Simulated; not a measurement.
Molecular dynamics of BClFH₅N₂

Input:

```yaml
crystal:
  periodic: [false, false, false]
  atoms:
    - { symbol: B, position_ang: [0.014965, 0.069981, 0.101788] }
    - { symbol: "N", position_ang: [-0.004288, 0.044509, 1.651674] }
    - { symbol: H, position_ang: [-0.884468, -0.309835, 2.024585] }
    - { symbol: H, position_ang: [0.778975, -0.442421, 2.084404] }
    - { symbol: "N", position_ang: [1.22909, -0.127237, -0.562957] }
    - { symbol: H, position_ang: [2.071278, 0.280294, -0.18162] }
    - { symbol: H, position_ang: [1.211284, -0.052824, -1.57103] }
    - { symbol: F, position_ang: [-1.172009, -0.118919, -0.456982] }
    - { symbol: Cl, position_ang: [0.085266, 2.689283, 0.782878] }
    - { symbol: H, position_ang: [0.051208, 1.129466, 1.798357] }
basis:
  gaussian: { orbitals: "6-31G*" }
hamiltonian:
  xc: pbe0
md:
  timestep: 0.5
  n_steps: 200
  ensemble: nve
  temperature: 300.0
  initial_velocities: maxwell_boltzmann
  seed: 8663
```

Run as:

```bash
$ dft run input.yaml --threads 2 --pin off --max-ram 3072MiB --backend cpu --events-out ev --progress --plain --runs-dir out
```

It starts at the highest image of a converged band. Of that band: The profile has 2 maxima (images 4, 8) with wells between them (image 7): this band takes more than one step, which may be the mechanism or a detour left from its start path. A vibrational analysis at the climbing image gives one clearly imaginary mode, 253i cm⁻¹: a first-order saddle point.

Output, in part (one step line in 3, the closing report, with atoms numbered from 0):

```
md step     0: t =     0.00 fs  T =   300.0 K  F+E_penalty+E_count = -18969.23079662 eV  E_kin = 0.310224 eV  conserved = -18968.92057262 eV  (26 SCF iters)
md step     3: t =     1.50 fs  T =   269.4 K  F+E_penalty+E_count = -18969.19879759 eV  E_kin = 0.278622 eV  conserved = -18968.92017601 eV  (30 SCF iters)
md step     6: t =     3.00 fs  T =   215.2 K  F+E_penalty+E_count = -18969.14253665 eV  E_kin = 0.222565 eV  conserved = -18968.91997181 eV  (30 SCF iters)
md step     9: t =     4.50 fs  T =   167.1 K  F+E_penalty+E_count = -18969.09277654 eV  E_kin = 0.172843 eV  conserved = -18968.91993360 eV  (30 SCF iters)
md step    12: t =     6.00 fs  T =   136.5 K  F+E_penalty+E_count = -18969.06090247 eV  E_kin = 0.141193 eV  conserved = -18968.91970975 eV  (30 SCF iters)
md step    15: t =     7.50 fs  T =   145.5 K  F+E_penalty+E_count = -18969.07041818 eV  E_kin = 0.150502 eV  conserved = -18968.91991626 eV  (29 SCF iters)
md step    18: t =     9.00 fs  T =   168.6 K  F+E_penalty+E_count = -18969.09466237 eV  E_kin = 0.174351 eV  conserved = -18968.92031131 eV  (30 SCF iters)
md step    21: t =    10.50 fs  T =   161.4 K  F+E_penalty+E_count = -18969.08702576 eV  E_kin = 0.166857 eV  conserved = -18968.92016885 eV  (30 SCF iters)
md step    24: t =    12.00 fs  T =   135.3 K  F+E_penalty+E_count = -18969.05995987 eV  E_kin = 0.139935 eV  conserved = -18968.92002533 eV  (30 SCF iters)
md step    27: t =    13.50 fs  T =   109.1 K  F+E_penalty+E_count = -18969.03284689 eV  E_kin = 0.112851 eV  conserved = -18968.91999572 eV  (30 SCF iters)
md step    30: t =    15.00 fs  T =    92.8 K  F+E_penalty+E_count = -18969.01570695 eV  E_kin = 0.095991 eV  conserved = -18968.91971625 eV  (24 SCF iters)
md step    33: t =    16.50 fs  T =   116.6 K  F+E_penalty+E_count = -18969.04033224 eV  E_kin = 0.120543 eV  conserved = -18968.91978879 eV  (24 SCF iters)
md step    36: t =    18.00 fs  T =   169.9 K  F+E_penalty+E_count = -18969.09594825 eV  E_kin = 0.175723 eV  conserved = -18968.92022556 eV  (26 SCF iters)
md step    39: t =    19.50 fs  T =   202.7 K  F+E_penalty+E_count = -18969.12982786 eV  E_kin = 0.209583 eV  conserved = -18968.92024534 eV  (30 SCF iters)
md step    42: t =    21.00 fs  T =   206.0 K  F+E_penalty+E_count = -18969.13319720 eV  E_kin = 0.213068 eV  conserved = -18968.92012895 eV  (30 SCF iters)
md step    45: t =    22.50 fs  T =   191.0 K  F+E_penalty+E_count = -18969.11768919 eV  E_kin = 0.197553 eV  conserved = -18968.92013589 eV  (30 SCF iters)
md step    48: t =    24.00 fs  T =   164.4 K  F+E_penalty+E_count = -18969.08982705 eV  E_kin = 0.170017 eV  conserved = -18968.91981046 eV  (30 SCF iters)
md step    51: t =    25.50 fs  T =   163.6 K  F+E_penalty+E_count = -18969.08888441 eV  E_kin = 0.169160 eV  conserved = -18968.91972480 eV  (30 SCF iters)
md step    54: t =    27.00 fs  T =   198.1 K  F+E_penalty+E_count = -18969.12493854 eV  E_kin = 0.204886 eV  conserved = -18968.92005280 eV  (26 SCF iters)
md step    57: t =    28.50 fs  T =   232.4 K  F+E_penalty+E_count = -18969.16045008 eV  E_kin = 0.240358 eV  conserved = -18968.92009212 eV  (30 SCF iters)
md step    60: t =    30.00 fs  T =   257.0 K  F+E_penalty+E_count = -18969.18587832 eV  E_kin = 0.265772 eV  conserved = -18968.92010623 eV  (29 SCF iters)
md step    63: t =    31.50 fs  T =   268.1 K  F+E_penalty+E_count = -18969.19753222 eV  E_kin = 0.277215 eV  conserved = -18968.92031746 eV  (28 SCF iters)
md step    66: t =    33.00 fs  T =   249.3 K  F+E_penalty+E_count = -18969.17793819 eV  E_kin = 0.257775 eV  conserved = -18968.92016354 eV  (28 SCF iters)
md step    69: t =    34.50 fs  T =   222.9 K  F+E_penalty+E_count = -18969.15049349 eV  E_kin = 0.230521 eV  conserved = -18968.91997278 eV  (28 SCF iters)
md step    72: t =    36.00 fs  T =   220.3 K  F+E_penalty+E_count = -18969.14769718 eV  E_kin = 0.227823 eV  conserved = -18968.91987427 eV  (28 SCF iters)
md step    75: t =    37.50 fs  T =   255.8 K  F+E_penalty+E_count = -18969.18448510 eV  E_kin = 0.264514 eV  conserved = -18968.91997121 eV  (29 SCF iters)
md step    78: t =    39.00 fs  T =   311.7 K  F+E_penalty+E_count = -18969.24276860 eV  E_kin = 0.322314 eV  conserved = -18968.92045430 eV  (29 SCF iters)
md step    81: t =    40.50 fs  T =   328.0 K  F+E_penalty+E_count = -18969.25981435 eV  E_kin = 0.339187 eV  conserved = -18968.92062770 eV  (29 SCF iters)
md step    84: t =    42.00 fs  T =   283.7 K  F+E_penalty+E_count = -18969.21345152 eV  E_kin = 0.293377 eV  conserved = -18968.92007429 eV  (30 SCF iters)
md step    87: t =    43.50 fs  T =   241.0 K  F+E_penalty+E_count = -18969.16890850 eV  E_kin = 0.249205 eV  conserved = -18968.91970313 eV  (23 SCF iters)
md step    90: t =    45.00 fs  T =   246.8 K  F+E_penalty+E_count = -18969.17500723 eV  E_kin = 0.255171 eV  conserved = -18968.91983632 eV  (25 SCF iters)
md step    93: t =    46.50 fs  T =   291.4 K  F+E_penalty+E_count = -18969.22120340 eV  E_kin = 0.301304 eV  conserved = -18968.91989914 eV  (30 SCF iters)
md step    96: t =    48.00 fs  T =   360.5 K  F+E_penalty+E_count = -18969.29311045 eV  E_kin = 0.372816 eV  conserved = -18968.92029436 eV  (29 SCF iters)
md step    99: t =    49.50 fs  T =   403.8 K  F+E_penalty+E_count = -18969.33844165 eV  E_kin = 0.417608 eV  conserved = -18968.92083343 eV  (28 SCF iters)
md step   102: t =    51.00 fs  T =   374.2 K  F+E_penalty+E_count = -18969.30712220 eV  E_kin = 0.386991 eV  conserved = -18968.92013118 eV  (29 SCF iters)
md step   105: t =    52.50 fs  T =   354.5 K  F+E_penalty+E_count = -18969.28621399 eV  E_kin = 0.366569 eV  conserved = -18968.91964513 eV  (23 SCF iters)
md step   108: t =    54.00 fs  T =   396.6 K  F+E_penalty+E_count = -18969.33055731 eV  E_kin = 0.410108 eV  conserved = -18968.92044965 eV  (29 SCF iters)
md step   111: t =    55.50 fs  T =   418.2 K  F+E_penalty+E_count = -18969.35287831 eV  E_kin = 0.432448 eV  conserved = -18968.92043016 eV  (29 SCF iters)
md step   114: t =    57.00 fs  T =   409.3 K  F+E_penalty+E_count = -18969.34326400 eV  E_kin = 0.423265 eV  conserved = -18968.91999936 eV  (30 SCF iters)
md step   117: t =    58.50 fs  T =   412.7 K  F+E_penalty+E_count = -18969.34685152 eV  E_kin = 0.426728 eV  conserved = -18968.92012385 eV  (30 SCF iters)
md step   120: t =    60.00 fs  T =   422.0 K  F+E_penalty+E_count = -18969.35648586 eV  E_kin = 0.436414 eV  conserved = -18968.92007173 eV  (30 SCF iters)
md step   123: t =    61.50 fs  T =   439.8 K  F+E_penalty+E_count = -18969.37492649 eV  E_kin = 0.454764 eV  conserved = -18968.92016254 eV  (29 SCF iters)
md step   126: t =    63.00 fs  T =   451.1 K  F+E_penalty+E_count = -18969.38710894 eV  E_kin = 0.466475 eV  conserved = -18968.92063373 eV  (28 SCF iters)
md step   129: t =    64.50 fs  T =   418.7 K  F+E_penalty+E_count = -18969.35301684 eV  E_kin = 0.432997 eV  conserved = -18968.92001938 eV  (26 SCF iters)
md step   132: t =    66.00 fs  T =   418.3 K  F+E_penalty+E_count = -18969.35203684 eV  E_kin = 0.432517 eV  conserved = -18968.91951993 eV  (29 SCF iters)
md step   135: t =    67.50 fs  T =   494.8 K  F+E_penalty+E_count = -18969.43234370 eV  E_kin = 0.511626 eV  conserved = -18968.92071760 eV  (29 SCF iters)
md step   138: t =    69.00 fs  T =   521.7 K  F+E_penalty+E_count = -18969.46036033 eV  E_kin = 0.539518 eV  conserved = -18968.92084232 eV  (28 SCF iters)
md step   141: t =    70.50 fs  T =   471.7 K  F+E_penalty+E_count = -18969.40786737 eV  E_kin = 0.487776 eV  conserved = -18968.92009124 eV  (29 SCF iters)
md step   144: t =    72.00 fs  T =   428.2 K  F+E_penalty+E_count = -18969.36269534 eV  E_kin = 0.442835 eV  conserved = -18968.91986011 eV  (30 SCF iters)
md step   147: t =    73.50 fs  T =   426.5 K  F+E_penalty+E_count = -18969.36104445 eV  E_kin = 0.441024 eV  conserved = -18968.92002011 eV  (26 SCF iters)
md step   150: t =    75.00 fs  T =   445.6 K  F+E_penalty+E_count = -18969.38120527 eV  E_kin = 0.460771 eV  conserved = -18968.92043432 eV  (28 SCF iters)
md step   153: t =    76.50 fs  T =   437.0 K  F+E_penalty+E_count = -18969.37250316 eV  E_kin = 0.451878 eV  conserved = -18968.92062484 eV  (28 SCF iters)
md step   156: t =    78.00 fs  T =   397.3 K  F+E_penalty+E_count = -18969.33063812 eV  E_kin = 0.410864 eV  conserved = -18968.91977457 eV  (29 SCF iters)
md step   159: t =    79.50 fs  T =   412.1 K  F+E_penalty+E_count = -18969.34635961 eV  E_kin = 0.426154 eV  conserved = -18968.92020524 eV  (29 SCF iters)
md step   162: t =    81.00 fs  T =   438.1 K  F+E_penalty+E_count = -18969.37383667 eV  E_kin = 0.452990 eV  conserved = -18968.92084694 eV  (29 SCF iters)
md step   165: t =    82.50 fs  T =   397.4 K  F+E_penalty+E_count = -18969.33121019 eV  E_kin = 0.410931 eV  conserved = -18968.92027945 eV  (29 SCF iters)
md step   168: t =    84.00 fs  T =   346.4 K  F+E_penalty+E_count = -18969.27785265 eV  E_kin = 0.358221 eV  conserved = -18968.91963191 eV  (23 SCF iters)
md step   171: t =    85.50 fs  T =   363.4 K  F+E_penalty+E_count = -18969.29554849 eV  E_kin = 0.375781 eV  conserved = -18968.91976731 eV  (23 SCF iters)
md step   174: t =    87.00 fs  T =   429.1 K  F+E_penalty+E_count = -18969.36437346 eV  E_kin = 0.443699 eV  conserved = -18968.92067483 eV  (29 SCF iters)
md step   177: t =    88.50 fs  T =   440.3 K  F+E_penalty+E_count = -18969.37621090 eV  E_kin = 0.455333 eV  conserved = -18968.92087800 eV  (28 SCF iters)
md step   180: t =    90.00 fs  T =   389.5 K  F+E_penalty+E_count = -18969.32250187 eV  E_kin = 0.402769 eV  conserved = -18968.91973300 eV  (29 SCF iters)
md step   183: t =    91.50 fs  T =   394.8 K  F+E_penalty+E_count = -18969.32852018 eV  E_kin = 0.408272 eV  conserved = -18968.92024811 eV  (29 SCF iters)
md step   186: t =    93.00 fs  T =   408.2 K  F+E_penalty+E_count = -18969.34295379 eV  E_kin = 0.422066 eV  conserved = -18968.92088820 eV  (29 SCF iters)
md step   189: t =    94.50 fs  T =   354.8 K  F+E_penalty+E_count = -18969.28699192 eV  E_kin = 0.366922 eV  conserved = -18968.92006950 eV  (29 SCF iters)
md step   192: t =    96.00 fs  T =   313.8 K  F+E_penalty+E_count = -18969.24413700 eV  E_kin = 0.324450 eV  conserved = -18968.91968662 eV  (23 SCF iters)
md step   195: t =    97.50 fs  T =   338.0 K  F+E_penalty+E_count = -18969.26936920 eV  E_kin = 0.349511 eV  conserved = -18968.91985794 eV  (29 SCF iters)
md step   198: t =    99.00 fs  T =   401.9 K  F+E_penalty+E_count = -18969.33618840 eV  E_kin = 0.415552 eV  conserved = -18968.92063644 eV  (29 SCF iters)
md step   200: t =   100.00 fs  T =   421.1 K  F+E_penalty+E_count = -18969.35646497 eV  E_kin = 0.435441 eV  conserved = -18968.92102355 eV  (27 SCF iters)
Total energy: -18969.35648644 eV, -697.1109929851 hartree
Atom 0 at     0.072318    -0.437249     0.152173 Å, force     0.188988     0.525840     0.141775 eV/Å
Atom 1 at     0.082841    -0.505264     1.592652 Å, force    -1.206881    -0.044500     0.047297 eV/Å
Atom 2 at    -0.841969    -0.659404     2.010563 Å, force     0.606721     0.199914    -0.167098 eV/Å
Atom 3 at     0.810490    -0.841814     2.213896 Å, force     0.012393     0.034597    -0.538089 eV/Å
Atom 4 at     1.235975    -0.554996    -0.640801 Å, force    -0.625691     0.030359    -0.035719 eV/Å
Atom 5 at     2.114929    -0.503932    -0.166941 Å, force     0.531052    -0.042334    -0.188412 eV/Å
Atom 6 at     1.215859    -0.204836    -1.592562 Å, force     0.206983    -0.108949     0.303736 eV/Å
Atom 7 at    -1.089638    -0.091246    -0.458746 Å, force     0.269528    -0.435618     0.383620 eV/Å
Atom 8 at    -0.015554     3.237122     0.833174 Å, force     0.013888     0.226688    -0.061956 eV/Å
Atom 9 at     0.000708     2.049614     1.315697 Å, force     0.003019    -0.385996     0.114848 eV/Å
Dipole moment:     0.377640    -0.509326     0.313756 e Å
```

The run went to its last step. The conserved energy stayed within 0.12 meV per atom of its start (net change -0.045 meV per atom), so the integration is sound. The kinetic energy rose, since the run started high on the potential surface and went downhill. It ends in pieces (BFH4N2 + ClH), so much of that is their flight and rotation, not heat. A run of 0.1 ps of so small a system gives no equilibrium averages. The orbitals stay closed-shell, which can raise the energy where a bond breaks towards radicals; this wasn't checked here.

Between its relaxed ends the band would form B1–Cl9, N2–H10 and break Cl9–H10. These pairs go: B1–Cl9 2.71 → 3.74 Å, N2–H10 1.10 → 2.57 Å, Cl9–H10 1.86 → 1.28 Å. In the last frame they stand as before the step (other bonds may differ from the relaxed reactants and products). It ends as BFH4N2 + ClH. Pairs count as bonded within 1.25 times the sum of covalent radii (0.12 Å more for H–H).

Last frame:

```xyz
10
Properties=species:S:1:pos:R:3
B 0.072 -0.437 0.152
N 0.083 -0.505 1.593
H -0.842 -0.659 2.011
H 0.810 -0.842 2.214
N 1.236 -0.555 -0.641
H 2.115 -0.504 -0.167
H 1.216 -0.205 -1.593
F -1.090 -0.091 -0.459
Cl -0.016 3.237 0.833
H 0.001 2.050 1.316
```

Time of the run: 7.1 min on 2 threads of Intel(R) Xeon(R) Platinum 8488C (Sapphire Rapids), with other jobs on the host, peak memory 0.2 GiB.
